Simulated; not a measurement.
The same path of CH₅BrOSi (9 atoms, charge 0, multiplicity 1) was run 3 times with different band settings. Lost on the way: Si1–Br2, C4–H5. Made: Si1–C4, Br2–H5.

Method: RKS PBE-D4/def2-SVP.

Relaxed end points:

```xyz
9
Properties=species:S:1:pos:R:3
Si -0.297 1.289 0.209
Br -0.020 1.804 -1.963
O -0.663 -0.326 0.396
C 0.195 -1.387 0.008
H 0.380 -1.384 -1.090
H -1.472 2.042 0.739
H 0.990 1.648 0.897
H 1.180 -1.339 0.528
H -0.293 -2.346 0.277
```

```xyz
9
Properties=species:S:1:pos:R:3
Si -0.231 0.734 0.749
Br 0.387 0.893 -2.881
O -0.285 -0.651 1.752
C 0.078 -1.059 0.396
H 0.260 0.178 -1.615
H -1.542 1.371 0.427
H 0.904 1.676 0.980
H 1.111 -1.453 0.300
H -0.681 -1.690 -0.109
```

Common settings: movable images 7; climbing image yes; spring 5.0 eV/Å²; optimiser quadratic models (default); start path through a guess of the saddle point; end points relaxed.

| run | force threshold | iteration limit |
| --- | --- | --- |
| 1 | 0.05 eV/Å | 60 |
| 2 | 0.5 eV/Å | 60 |
| 3 | 0.05 eV/Å | 6 |

What does each run give, and how far can it be trusted?

Run 1: converged after 11 iterations, highest image 3.083 eV above the first end. A vibrational analysis at the climbing image gives one clearly imaginary mode, 770i cm⁻¹: a first-order saddle point.
Run 2: converged after 4 iterations, highest image 3.077 eV above the first end. The threshold of 0.5 eV/Å is loose, so the images may lie well off the minimum-energy path. The order of the stationary point at the top wasn't checked.
Run 3: not converged after 6 iterations, highest image 3.088 eV above the first end. The band didn't meet its force threshold, so its energies are provisional: the largest band force was still 0.34 eV/Å, and over the last iterations the top moved between 3.08 and 3.09 eV.
The orbitals stay closed-shell, which can raise the energy where a bond breaks towards radicals; this wasn't checked here.

Cost: 6 timed runs behind this (1 unconverged or failed) lasted 9.4 s to 2 min of wall time each (median 50 s), on 2 threads of Arm Neoverse V2. For example: PBE-D4/def2-SVP relaxation (2 runs, 9 atoms), 9.4 to 25 s each; PBE-D4/def2-SVP vibrational analysis, 48 s; PBE-D4/def2-SVP path search (2 runs, 9 atoms), 53 s to 2 min each. Launch command: `dft run input.yaml --threads 2 --pin off --max-ram 3072MiB --backend cpu --events-out ev --progress --plain --runs-dir out`. Each time covers all that its run computed. The hosts were shared, and the program was a development build.
